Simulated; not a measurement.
Isolated molecules relaxed with PBE0-D4/def2-TZVP; ΔE leaves out vibrations. CCSD(T)/CBS is the MP2 limit (def2-TZVPP, def2-QZVPP) plus CCSD(T) − MP2 in def2-TZVPP, frozen cores. This one scheme is used for every species. DFT in def2-TZVPP. For Ga outer-core shells are correlated without core-valence functions, which leaves a few kJ/mol of doubt a bond. Scalar relativity is left out up to krypton. One conformer a species, not always the lowest.

Consider the ligand exchange at a Ga–C bond: `[CH3][GaH][C](=N)F` + `OCF` → `[CH3][GaH][O]CF` + `N=CF`.

| level | ΔE (kJ/mol) |
| --- | --- |
| r2SCAN-D4 | -78.1 |
| r2SCAN | -77.8 |

**Question.** What does CCSD(T)/CBS give? (An estimate is asked.)

**Answer.** The program gave: -75.4 kJ/mol. The listed levels differ from it by -2.7, -2.4 kJ/mol.

Largest T1 diagnostic among the species: 0.014.

In def2-TZVPP, CCSD(T) changes the Hartree–Fock value by +8.1 kJ/mol (the triples alone add +1.0 kJ/mol) and MP2 changes it by +5.6 kJ/mol.

CCSD(T)/CBS has its own doubt, a few kJ/mol and more with outer-core shells, so smaller differences from it don't rank the levels.

Wall-clock times of runs on species here (5 to 11 atoms): PBE0-D4/def2-TZVPP single point (4 runs), 0.75 to 4.6 s each on 2 to 4 threads; CCSD(T)/def2-QZVPP single point, 5.7 min on 2 threads. They ran on various AMD EPYC and Arm Neoverse processors (where recorded). Some hosts were shared, so the times are rough. The program was a development build.
